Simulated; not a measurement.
Bk II, configuration [Rn] 5f9.25 7s0.75 (fractional occupations, a model configuration).

Method: scalar-relativistic Kohn-Sham, TASK exchange with Perdew-Wang LDA correlation, spin-unpolarised, spherical densities, finite nucleus; meta-GGA in the generalised Kohn-Sham scheme; Fermi nuclear charge, rms radius 5.82 fm (estimated from 0.836 A^(1/3) + 0.57 fm); computed with a radial shooting solver on a logarithmic mesh with Libxc functionals.

Energy parts (hartree):
| part | energy |
|---|---|
| total | -32049.3020 |
| kinetic | 38545.0480 |
| electron-nucleus | -81907.9179 |
| Hartree | 11829.5396 |
| exchange-correlation | -515.9717 |

Orbitals (lengths in bohr, moments of r in powers of bohr; <r^-3> diverges for s and p1/2):
orbital  occ.  eigenvalue (hartree)      <r^2>       <r^4>  <r^-3>
1s          2             -4859.123  0.0002249   1.473e-07       -
2s          2             -929.3659   0.003335  0.00001964       -
2p          6             -757.3124   0.003072  0.00001892   59670
3s          2             -239.4005    0.02138   0.0006913       -
3p          6             -192.1184    0.02343   0.0008600   14810
3d         10             -154.1955    0.01961   0.0006696    1560
4s          2             -63.31185    0.09759     0.01361       -
4p          6             -47.83952     0.1155     0.01940    4019
4d         10             -33.34478     0.1252     0.02400   390.4
4f         14             -18.38452     0.1204     0.02540   88.89
5s          2             -14.60406     0.4069      0.2321       -
5p          6              -9.67554     0.5222      0.3900    1008
5d         10              -4.76116     0.7142      0.7756   81.50
5f       9.25              -0.30628      1.910       9.121   8.923
6s          2              -2.30760      2.019       5.935       -
6p          6              -1.14283      3.180       15.39   154.8
7s       0.75              -0.28166      17.72       486.7       -

The highest occupied level is 7s at -7.664 eV. The electron density at the nucleus is 1.061e+07 e/bohr^3 (large components only). The density falls to 0.001 e/bohr^3 at r = 4.32 bohr. Summed over all electrons, <r^2> = 69.39 bohr^2, which gives a Langevin (diamagnetic) susceptibility term of -55 x 10^-6 cm^3/mol.

The run behind this needed 0.15 s on one thread (processor not recorded).
